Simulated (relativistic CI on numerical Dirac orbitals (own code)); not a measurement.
Energy levels of U¹⁷⁺

Calculated at this level of theory: Dirac-Coulomb-Breit CI, KLI orbitals optimised for each configuration, QED by a radiative potential, unscaled Slater integrals (own radial code, finite nucleus).

Configuration list (outside the closed core [Kr] 4d10): 4f¹⁴5s²5p⁶5d⁷, 4f¹⁴5s²5p⁶5d⁶5f, 4f¹⁴5s²5p⁵5d⁸, 4f¹⁴5s²5p⁶5d⁶6s, 4f¹⁴5s²5p⁴5d⁹, 4f¹⁴5s²5p⁶5d⁶5g, 4f¹⁴5s²5p⁶5d⁶6p, 4f¹⁴5s5p⁶5d⁸, 4f¹⁴5s²5p⁶5d⁵6s², 4f¹⁴5s²5p⁶5d⁵5f6s, 4f¹⁴5s²5p⁶5d⁶6d, 4f¹⁴5s²5p⁶5d⁵6p², 4f¹⁴5p⁶5d⁹, 4f¹⁴5s²5p⁶5d⁶7s, 4f¹⁴5s5p⁵5d⁹, 4f¹³5s²5p⁶5d⁸. Levels of other configurations are missing.

The lowest level is 4f¹⁴5s²5p⁶5d⁷ ⁴F9/2, with 65 % of that term; Hund's rules for 4f¹⁴5s²5p⁶5d⁷ give ⁴F with J = 9/2, in agreement.

| No. | Configuration | Term | J | E (eV) | % | Next component (%) | jj configuration (%) |
| --- | --- | --- | --- | --- | --- | --- | --- |
| 1 | 4f¹⁴5s²5p⁶5d⁷ | ⁴F | 9/2 | 0.000 | 65 | 31 ²G | 5d5/2^3 (97) |
| 2 | 4f¹⁴5s²5p⁶5d⁷ | ²P | 3/2 | 2.322 | 49 | 26 ²D | 5d5/2^3 (98) |
| 3 | 4f¹⁴5s²5p⁶5d⁷ | ²D | 5/2 | 3.642 | 48 | 25 ⁴P | 5d5/2^3 (93) |
| 4 | 4f¹⁴5s²5p⁶5d⁷ | ⁴F | 7/2 | 8.405 | 88 | 11 ²G | 5d3/2^3 5d5/2^4 (98) |
| 5 | 4f¹⁴5s²5p⁶5d⁷ | ⁴F | 3/2 | 10.243 | 35 | 35 ⁴P | 5d3/2^3 5d5/2^4 (98) |
| 6 | 4f¹⁴5s²5p⁶5d⁷ | ²H | 9/2 | 10.299 | 35 | 34 ²G | 5d3/2^3 5d5/2^4 (96) |
| 7 | 4f¹⁴5s²5p⁶5d⁷ | ⁴P | 5/2 | 10.629 | 59 | 26 ⁴F | 5d3/2^3 5d5/2^4 (95) |
| 8 | 4f¹⁴5s²5p⁶5d⁷ | ⁴P | 1/2 | 11.053 | 53 | 46 ²P | 5d3/2^3 5d5/2^4 (99) |
| 9 | 4f¹⁴5s²5p⁶5d⁷ | ²H | 11/2 | 12.249 | 100 |  | 5d3/2^3 5d5/2^4 (100) |
| 10 | 4f¹⁴5s²5p⁶5d⁷ | ²G | 7/2 | 13.084 | 51 | 45 ²F | 5d3/2^3 5d5/2^4 (95) |
| 11 | 4f¹⁴5s²5p⁶5d⁷ | ²F | 5/2 | 14.114 | 67 | 27 ²D | 5d3/2^3 5d5/2^4 (95) |
| 12 | 4f¹⁴5s²5p⁶5d⁷ | ²D | 3/2 | 17.419 | 81 | 14 ⁴F | 5d3/2^3 5d5/2^4 (87) |
| 13 | 4f¹⁴5s²5p⁶5d⁷ | ⁴F | 5/2 | 18.650 | 56 | 38 ²D | 5d3/2^2 5d5/2^5 (96) |
| 14 | 4f¹⁴5s²5p⁶5d⁷ | ⁴P | 3/2 | 19.328 | 35 | 31 ²P | 5d3/2^2 5d5/2^5 (90) |
| 15 | 4f¹⁴5s²5p⁶5d⁷ | ²P | 1/2 | 20.401 | 53 | 46 ⁴P | 5d3/2^2 5d5/2^5 (99) |
| 16 | 4f¹⁴5s²5p⁶5d⁷ | ²H | 9/2 | 20.875 | 61 | 34 ²G | 5d3/2^2 5d5/2^5 (99) |
| 17 | 4f¹⁴5s²5p⁶5d⁷ | ²F | 7/2 | 21.480 | 53 | 38 ²G | 5d3/2^2 5d5/2^5 (93) |
| 18 | 4f¹⁴5s²5p⁶5d⁷ | ²D | 5/2 | 26.342 | 73 | 19 ²F | 5d3/2^2 5d5/2^5 (96) |
| 19 | 4f¹⁴5s²5p⁶5d⁷ | ²D | 3/2 | 30.162 | 57 | 20 ⁴F | 5d3/2 5d5/2^6 (96) |
| 20 | 4f¹⁴5s²5p⁶5d⁶6s | ⁶D | 9/2 | 90.611 | 47 | 36 ⁴F | 5d5/2^2 6s (89) |
| 21 | 4f¹⁴5s²5p⁶5d⁶6s | ⁴D | 7/2 | 92.531 | 26 | 24 ²F | 5d5/2^2 6s (94) |
| 22 | 4f¹⁴5s²5p⁶5d⁶6s | ⁴P | 5/2 | 92.689 | 43 | 20 ⁶D | 5d5/2^2 6s (91) |
| 23 | 4f¹⁴5s²5p⁶5d⁶6s | ²P | 3/2 | 93.816 | 27 | 22 ²D | 5d5/2^2 6s (92) |
| 24 | 4f¹⁴5s²5p⁶5d⁶6s | ⁴P | 1/2 | 96.338 | 37 | 27 ⁶D | 5d5/2^2 6s (75) |
| 25 | 4f¹⁴5s²5p⁶5d⁶6s | ⁶D | 7/2 | 98.123 | 67 | 12 ⁴D | 5d3/2^3 5d5/2^3 6s (88) |
| 26 | 4f¹⁴5s²5p⁶5d⁶6s | ⁶D | 9/2 | 99.249 | 35 | 21 ²G | 5d3/2^3 5d5/2^3 6s (88) |
| 27 | 4f¹⁴5s²5p⁶5d⁶6s | ⁶D | 3/2 | 99.853 | 43 | 20 ⁴P | 5d3/2^3 5d5/2^3 6s (88) |
| 28 | 4f¹⁴5s²5p⁶5d⁶6s | ⁴D | 5/2 | 100.152 | 45 | 19 ⁶D | 5d3/2^3 5d5/2^3 6s (93) |
| 29 | 4f¹⁴5s²5p⁶5d⁶6s | ⁴D | 7/2 | 100.656 | 45 | 24 ⁴H | 5d3/2^3 5d5/2^3 6s (98) |
| 30 | 4f¹⁴5s²5p⁶5d⁶6s | ⁴D | 1/2 | 100.724 | 50 | 22 ²P | 5d3/2^3 5d5/2^3 6s (89) |
| 31 | 4f¹⁴5s²5p⁶5d⁶6s | ⁴G | 11/2 | 101.067 | 53 | 44 ⁴H | 5d3/2^3 5d5/2^3 6s (99) |
| 32 | 4f¹⁴5s²5p⁶5d⁶6s | ⁴H | 13/2 | 101.349 | 73 | 27 ²I | 5d3/2^3 5d5/2^3 6s (98) |
| 33 | 4f¹⁴5s²5p⁶5d⁶6s | ²G | 9/2 | 102.497 | 43 | 22 ⁴H | 5d3/2^3 5d5/2^3 6s (97) |
| 34 | 4f¹⁴5s²5p⁶5d⁶6s | ²H | 11/2 | 102.712 | 52 | 31 ²I | 5d3/2^3 5d5/2^3 6s (99) |
| 35 | 4f¹⁴5s²5p⁶5d⁶6s | ⁴F | 5/2 | 102.974 | 35 | 25 ²D | 5d3/2^3 5d5/2^3 6s (88) |
| 36 | 4f¹⁴5s²5p⁶5d⁶6s | ⁴F | 3/2 | 103.180 | 52 | 20 ²D | 5d3/2^3 5d5/2^3 6s (95) |
| 37 | 4f¹⁴5s²5p⁶5d⁶6s | ⁴D | 7/2 | 103.243 | 29 | 23 ⁴F | 5d3/2^3 5d5/2^3 6s (96) |
| 38 | 4f¹⁴5s²5p⁶5d⁶6s | ⁴G | 5/2 | 103.652 | 25 | 23 ²F | 5d3/2^3 5d5/2^3 6s (94) |
| 39 | 4f¹⁴5s²5p⁵5d⁸ | ⁴G° | 11/2 | 104.851 | 88 | 6 ²H° | 5p3/2^3 5d5/2^4 (89) |
| 40 | 4f¹⁴5s²5p⁶5d⁶6s | ⁴D | 3/2 | 105.366 | 44 | 33 ⁴P | 5d3/2^3 5d5/2^3 6s (86) |
| 41 | 4f¹⁴5s²5p⁵5d⁸ | ⁴F° | 9/2 | 105.467 | 45 | 21 ²G° | 5p3/2^3 5d5/2^4 (70) |
| 42 | 4f¹⁴5s²5p⁶5d⁶6s | ⁴P | 1/2 | 105.491 | 67 | 14 ²S | 5d3/2^3 5d5/2^3 6s (84) |
| 43 | 4f¹⁴5s²5p⁵5d⁸ | ²D° | 5/2 | 105.618 | 50 | 15 ²F° | 5p3/2^3 5d5/2^4 (84) |
| 44 | 4f¹⁴5s²5p⁶5d⁶6s | ⁴D | 5/2 | 105.724 | 31 | 18 ²F | 5d3/2^3 5d5/2^3 6s (76) |
| 45 | 4f¹⁴5s²5p⁶5d⁶6s | ²G | 9/2 | 106.059 | 43 | 27 ⁴G | 5d3/2^3 5d5/2^3 6s (89) |
| 46 | 4f¹⁴5s²5p⁶5d⁶6s | ²G | 7/2 | 106.342 | 40 | 23 ⁴F | 5d3/2^3 5d5/2^3 6s (91) |
| 47 | 4f¹⁴5s²5p⁵5d⁸ | ²P° | 1/2 | 106.442 | 33 | 24 ²S° | 5p3/2^3 5d5/2^4 (68) |
| 48 | 4f¹⁴5s²5p⁶5d⁶6s | ²P | 1/2 | 106.446 | 44 | 42 ⁴D | 5d3/2^3 5d5/2^3 6s (75) |
| 49 | 4f¹⁴5s²5p⁶5d⁶6s | ²F | 7/2 | 106.933 | 44 | 26 ⁴F | 5d3/2^3 5d5/2^3 6s (93) |
| 50 | 4f¹⁴5s²5p⁶5d⁶6s | ²D | 3/2 | 106.948 | 39 | 17 ²P | 5d3/2^3 5d5/2^3 6s (86) |
| 51 | 4f¹⁴5s²5p⁵5d⁸ | ²F° | 7/2 | 107.035 | 50 | 32 ⁴D° | 5p3/2^3 5d5/2^4 (86) |
| 52 | 4f¹⁴5s²5p⁵5d⁸ | ⁴D° | 7/2 | 107.339 | 28 | 19 4f¹⁴5s²5p⁶5d⁶5f ⁴D° | 5p3/2^3 5d5/2^4 (43) |
| 53 | 4f¹⁴5s²5p⁶5d⁶6s | ²F | 5/2 | 107.351 | 58 | 27 ⁴F | 5d3/2^3 5d5/2^3 6s (90) |
| 54 | 4f¹⁴5s²5p⁶5d⁶6s | ⁴P | 5/2 | 108.034 | 36 | 27 ⁶D | 5d3/2^2 5d5/2^4 6s (76) |
| 55 | 4f¹⁴5s²5p⁵5d⁸ | ²P° | 3/2 | 108.737 | 20 | 15 4f¹⁴5s²5p⁶5d⁶5f ²P° | 5p3/2^3 5d5/2^4 (47) |
| 56 | 4f¹⁴5s²5p⁶5d⁶6s | ²S | 1/2 | 109.313 | 41 | 27 ⁴D | 5d3/2^2 5d5/2^4 6s (86) |
| 57 | 4f¹⁴5s²5p⁶5d⁶6s | ⁴D | 3/2 | 109.500 | 40 | 22 ²P | 5d3/2^2 5d5/2^4 6s (89) |
| 58 | 4f¹⁴5s²5p⁶5d⁶5f | ⁴G° | 9/2 | 109.679 | 23 | 15 ²H° | 5d5/2^2 5f5/2 (84) |
| 59 | 4f¹⁴5s²5p⁶5d⁶6s | ⁴F | 9/2 | 109.694 | 40 | 24 ⁴H | 5d3/2^2 5d5/2^4 6s (93) |
| 60 | 4f¹⁴5s²5p⁶5d⁶5f | ⁶G° | 11/2 | 109.781 | 29 | 21 ⁴G° | 5d5/2^2 5f5/2 (69) |
| 61 | 4f¹⁴5s²5p⁶5d⁶6s | ⁴F | 7/2 | 109.949 | 31 | 18 ⁴H | 5d3/2^2 5d5/2^4 6s (88) |
| 62 | 4f¹⁴5s²5p⁶5d⁶5f | ⁴D° | 5/2 | 110.520 | 18 | 15 ⁶D° | 5d5/2^2 5f5/2 (64) |
| 63 | 4f¹⁴5s²5p⁶5d⁶6s | ⁴H | 11/2 | 110.550 | 47 | 36 ⁴G | 5d3/2^2 5d5/2^4 6s (99) |
| 64 | 4f¹⁴5s²5p⁶5d⁶6s | ⁴D | 7/2 | 110.859 | 32 | 28 ²F | 5d3/2^2 5d5/2^4 6s (94) |
| 65 | 4f¹⁴5s²5p⁶5d⁶5f | ⁶G° | 13/2 | 110.890 | 41 | 29 ⁴H° | 5d5/2^2 5f7/2 (59) |
| 66 | 4f¹⁴5s²5p⁶5d⁶5f | ⁴D° | 3/2 | 111.370 | 27 | 21 ⁶D° | 5d5/2^2 5f5/2 (85) |
| 67 | 4f¹⁴5s²5p⁶5d⁶5f | ⁴F° | 5/2 | 111.451 | 15 | 12 ⁶D° | 5d5/2^2 5f5/2 (65) |
| 68 | 4f¹⁴5s²5p⁶5d⁶5f | ⁴D° | 1/2 | 111.576 | 53 | 22 ²P° | 5d5/2^2 5f5/2 (79) |
| 69 | 4f¹⁴5s²5p⁶5d⁶6s | ²D | 5/2 | 111.591 | 30 | 29 ⁴D | 5d3/2^2 5d5/2^4 6s (90) |
| 70 | 4f¹⁴5s²5p⁶5d⁶6s | ²H | 9/2 | 111.676 | 35 | 28 ²G | 5d3/2^2 5d5/2^4 6s (97) |

Energies count from the lowest computed level; ° marks odd parity. Filled j subshells are mostly left out of the jj labels.

The mean weight of the leading LS term, summed over parents, in these 70 levels is 46 %, and that of the leading jj configuration (from the same eigenvectors) 88 %, so the LS labels are nominal.

At this charge energies of transitions that change n are usually good to better than 1 %, and those within a shell (Δn = 0) to a few per cent. Terms inside the open d or f shell come out too wide with unscaled integrals, by 10 to 20 % near the neutral atom and by less at high charge.

LS names give the leading component of a level, which can be under half, so a name can repeat, a term be missing and a line seem to break the LS rules.

Time and hardware: the run behind this took 1.8 s (wall time) on one thread (processor not recorded).
